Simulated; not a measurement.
C₂H₇NSSi, SMILES `C=CN[SiH2]S`. Total charge 0; spin multiplicity 1.

Cartesian coordinates in Å:
```
C 0.031 -1.968 1.284
C 0.364 -1.024 0.407
N 0.157 0.338 0.546
Si 0.312 1.502 -0.714
S -1.507 2.063 -1.689
H 0.264 -3.003 1.082
H -0.469 -1.736 2.218
H 0.865 -1.296 -0.519
H -0.319 0.597 1.398
H 1.262 0.903 -1.680
H 0.790 2.786 -0.151
H -1.749 0.837 -2.182
```

(1) List the harmonic frequencies (cm⁻¹, unscaled) at PBE0-D4/def2-TZVP. (Estimate.)

(2) Is this a minimum?

(3) Give the ideal-gas thermochemistry at 298.15 K and 1 bar (rigid rotor, harmonic oscillator; point group C1, symmetry number 1).

(4) Rotational constants (cm⁻¹)?

Answers

(1) The program gave: 43, 99, 180, 214, 266, 428, 503, 512, 558, 707, 710, 796, 835, 846, 894, 915, 1008, 1023, 1236, 1337, 1357, 1466, 1716, 2241, 2255, 2707, 3164, 3170, 3268, 3597.

(2) Yes, all 30 modes are real.

(3) Zero-point energy 227.6 kJ/mol; H(298) − E = 250.0 kJ/mol; entropy 361.7 J/(mol·K), of which translation 166.9, rotation 115.6, vibration 79.2; G(298) − E = 142.1 kJ/mol. Modes under 100 cm⁻¹ are hindered rotations or soft bends, so the harmonic entropy is rough.

(4) 0.2622, 0.0443, 0.04045.

Wall-clock times of runs on this molecule (12 atoms): PBE0-D4/def2-TZVP relaxation, 35 s; PBE0-D4/def2-TZVP vibrational analysis, 3.3 min. They ran on 4 threads (processor not recorded). The program was a development build.
